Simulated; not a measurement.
Molecule: C₄H₁₂Si (charge 0, singlet). 
Geometry from a B3LYP-D3(BJ)/def2-TZVP optimisation:
SMILES: CC([SiH3])(C)C
```xyz
17

C      0.6025    -1.5649    -0.2662
C     -0.2157    -0.3044     0.0503
C     -1.4291    -0.2278    -0.8881
C     -0.6939    -0.3524     1.5090
Si     0.8713     1.2293    -0.2033
H      0.9559    -1.5688    -1.2997
H      1.4732    -1.6565     0.3870
H     -0.0124    -2.4598    -0.1241
H     -1.1275    -0.1976    -1.9375
H     -2.0670    -1.1076    -0.7530
H     -2.0397     0.6556    -0.6883
H     -1.3235    -1.2337     1.6711
H      0.1438    -0.4131     2.2074
H     -1.2858     0.5277     1.7698
H      2.0529     1.1790     0.6940
H      1.3469     1.2987    -1.6079
H      0.1020     2.4630     0.0968
```
Charge 0, spin multiplicity 1.

Wanted: vertical triplet-singlet gap (E(triplet) - E(singlet); each state is the SCF solution reached for its spin; the molecule has degenerate orbitals, so one determinant may break the symmetry; for the triplet T1 is 0.070), in eV. Valence correlation only, unless marked. Open shells are spin-unrestricted. Spin-orbit coupling is left out. No relativistic terms. 

```csv
level,program,vertical triplet-singlet gap (eV)
HF/aug-cc-pV(D+d)Z,unnamed code,6.97
HF/aug-cc-pV(T+d)Z,unnamed code,6.90
SVWN5/def2-TZVPD,unnamed code,6.27
PBE/def2-TZVPD,unnamed code,6.34
r2SCAN/def2-TZVPD,unnamed code,6.61
B3LYP/def2-TZVPD,unnamed code,6.75
PBE0/def2-TZVPD,unnamed code,6.76
BHLYP/def2-TZVPD,unnamed code,7.16
CAM-B3LYP/def2-TZVPD,unnamed code,7.10
wB97M-V/def2-TZVPD,unnamed code,7.25
wB97X-V/def2-TZVPD,unnamed code,7.38
B2PLYP/def2-TZVPD,unnamed code,7.00
MP2/aug-cc-pV(D+d)Z,unnamed code,7.35
RI-MP2/aug-cc-pV(T+d)Z,unnamed code,7.44
SCS-MP2/aug-cc-pV(D+d)Z,unnamed code,7.44
CCSD/aug-cc-pV(D+d)Z,unnamed code,7.14
CCSD(T)/aug-cc-pV(D+d)Z,unnamed code,7.06
```
